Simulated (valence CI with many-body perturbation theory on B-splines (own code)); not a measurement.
# Level structure of Md94+

Calculated by relativistic CI+MBPT: five valence electrons over a frozen Dirac-Fock core [He], a basis of 11 s, 11 p, 10 d, 8 f, 5 g, 2 h functions for each j, with the one-electron correlation potential Σ1, the two-electron term Σ2, the three-electron term Σ3, Breit, model QED; selected CI, second order for the rest, scaled by the run's own slope (own B-spline code, finite nucleus).

The last digits are not significant, and no measured levels were compared; by estimate large intervals hold to a few tenths of a per cent, small ones and those within an open d or f shell to about a per cent. Among the levels kept, up to 7700 cm⁻¹ of a level comes from second order outside the variational space, and about a tenth of that is noise between levels of different J, which matters for small intervals.

Levels 1 to 45 of 135, with energies above the lowest level, (2s^2 2p1/2^2 2p3/2) J=3/2. "Leading %" is the weight of the configuration and term that name the level; weights of strongly mixed levels are sums over their largest components and can fall short. In the jj column 3d3/2^4 stands for four electrons in 3d with j = 3/2. Lifetimes count E1, E2, E3, M1 and M2 decay at the calculated energies, and are blank where another channel may lead or the interval is too uncertain; long ones can be off by a factor of two.

```tsv
No.	Configuration	Term	J	E (Ry)	Leading %	Lifetime	Leading jj
1	2s²2p³	²P°	3/2	0.0	50		2s^2 2p1/2^2 2p3/2 (100 %)
2	2s²2p³	⁴S°	3/2	466.0	56	472 fs	2s^2 2p1/2 2p3/2^2 (100 %)
3	2s²2p³	²D°	5/2	467.3	100	2.50 ps	2s^2 2p1/2 2p3/2^2 (100 %)
4	2s²2p³	²P°	1/2	474.1	100	886 fs	2s^2 2p1/2 2p3/2^2 (100 %)
5	2s2p⁴	⁴P	5/2	508.7	68	12.0 fs	2s 2p1/2^2 2p3/2^2 (100 %)
6	2s2p⁴	²S	1/2	521.2	66	3.62 fs	2s 2p1/2^2 2p3/2^2 (100 %)
7	2s2p⁴	²P	3/2	521.3	54	1.86 fs	2s 2p1/2^2 2p3/2^2 (100 %)
8	2s²2p³	²P°	3/2	942.5	50	166 fs	2s^2 2p3/2^3 (99 %)
9	2s2p⁴	⁴P	3/2	978.8	87	3.74 fs	2s 2p1/2 2p3/2^3 (100 %)
10	2s2p⁴	²D	5/2	981.9	68	3.79 fs	2s 2p1/2 2p3/2^3 (100 %)
11	2s2p⁴	²P	1/2	990.9	66	1.57 fs	2s 2p1/2 2p3/2^3 (100 %)
12	2s2p⁴	²D	3/2	990.9	57	1.58 fs	2s 2p1/2 2p3/2^3 (100 %)
13	2p⁵	²P°	3/2	1038.1	99	1.27 fs	2p1/2^2 2p3/2^3 (99 %)
14	2s²2p²3s	⁴P	1/2	1176.1	45	823 as	2s^2 2p1/2^2 3s (100 %)
15	2s²2p²3p	²P°	1/2	1189.1	48	53.7 fs	2s^2 2p1/2^2 3p1/2 (100 %)
16	2s²2p²3p	²P°	3/2	1327.7	36	19.0 fs	2s^2 2p1/2^2 3p3/2 (100 %)
17	2s²2p²3d	²D	3/2	1337.2	44	1.05 fs	2s^2 2p1/2^2 3d3/2 (100 %)
18	2s²2p²3d	²D	5/2	1368.3	38	186 as	2s^2 2p1/2^2 3d5/2 (100 %)
19	2s2p⁴	⁴P	1/2	1461.1	43	1.84 fs	2s 2p3/2^4 (100 %)
20	2p⁵	²P°	1/2	1508.6	100	942 as	2p1/2 2p3/2^4 (100 %)
21	2s²2p²3s	⁴P	3/2	1645.1	88	1.39 fs	2s^2 2p1/2 2p3/2 3s (100 %)
22	2s²2p²3s	²D	5/2	1646.2	66	1.24 fs	2s^2 2p1/2 2p3/2 3s (100 %)
23	2s²2p²3s	²P	1/2	1646.2	67	617 as	2s^2 2p1/2 2p3/2 3s (100 %)
24	2s²2p²3s	²D	3/2	1647.1	64	647 as	2s^2 2p1/2 2p3/2 3s (100 %)
25	2s²2p²3p	⁴P°	1/2	1657.7	50	77.2 fs	2s^2 2p1/2 2p3/2 3p1/2 (100 %)
26	2s²2p²3p	⁴D°	3/2	1658.0	53	68.4 fs	2s^2 2p1/2 2p3/2 3p1/2 (100 %)
27	2s²2p²3p	²F°	5/2	1658.6	51	59.2 fs	2s^2 2p1/2 2p3/2 3p1/2 (100 %)
28	2s²2p²3p	²P°	3/2	1665.0	43	37.3 fs	2s^2 2p1/2 2p3/2 3p1/2 (99 %)
29	2s2p³3s	⁴P°	5/2	1683.5	50	1.63 fs	2s 2p1/2^2 2p3/2 3s (100 %)
30	2s2p³3s	²P°	3/2	1687.1	36	695 as	2s 2p1/2^2 2p3/2 3s (99 %)
31	2s2p³3s	²P°	1/2	1694.7	44	556 as	2s 2p1/2^2 2p3/2 3s (100 %)
32	2s2p³3s	²P°	3/2	1696.1	41	1.06 fs	2s 2p1/2^2 2p3/2 3s (100 %)
33	2s2p³3p	²D	5/2	1697.3	27	462 as	2s 2p1/2^2 2p3/2 3p1/2 (100 %)
34	2s2p³3p	⁴P	3/2	1697.6	30	1.17 fs	2s 2p1/2^2 2p3/2 3p1/2 (100 %)
35	2s2p³3p	²P	1/2	1707.5	37	386 as	2s 2p1/2^2 2p3/2 3p1/2 (100 %)
36	2s2p³3p	²D	3/2	1707.6	36	586 as	2s 2p1/2^2 2p3/2 3p1/2 (100 %)
37	2s²2p²4s	⁴P	1/2	1733.3	45	1.31 fs	2s^2 2p1/2^2 4s (100 %)
38	2s²2p²4p	²P°	1/2	1738.4	48	2.10 fs	2s^2 2p1/2^2 4p1/2 (100 %)
39	2s²2p²3p	⁴D°	5/2	1795.5	51	18.4 fs	2s^2 2p1/2 2p3/2 3p3/2 (100 %)
40	2s²2p²4p	²P°	3/2	1795.6	35	5.94 fs	2s^2 2p1/2^2 4p3/2 (95 %)
41	2s²2p²3p	²P°	1/2	1795.8	38	17.8 fs	2s^2 2p1/2 2p3/2 3p3/2 (100 %)
42	2s²2p²3p	²D°	3/2	1796.1	51	16.5 fs	2s^2 2p1/2 2p3/2 3p3/2 (96 %)
43	2s²2p²3p	²F°	7/2	1796.3	66	16.9 fs	2s^2 2p1/2 2p3/2 3p3/2 (100 %)
44	2s²2p²3p	⁴S°	3/2	1799.3	35	18.3 fs	2s^2 2p1/2 2p3/2 3p3/2 (99 %)
45	2s²2p²4d	²D	3/2	1799.4	44	1.27 fs	2s^2 2p1/2^2 4d3/2 (100 %)
```

The ionisation energy to 2s²2p² ³P0 of the next ion comes out as 32500 eV (NIST: 32500 ± 400 eV (theoretical)). All 135 levels together are meant to be complete up to 2186.8 Ry.

Run time: a run of the calculation behind this took 2 min of wall time on one thread of Arm Neoverse V1. The host was shared with other jobs, which can slow a run.
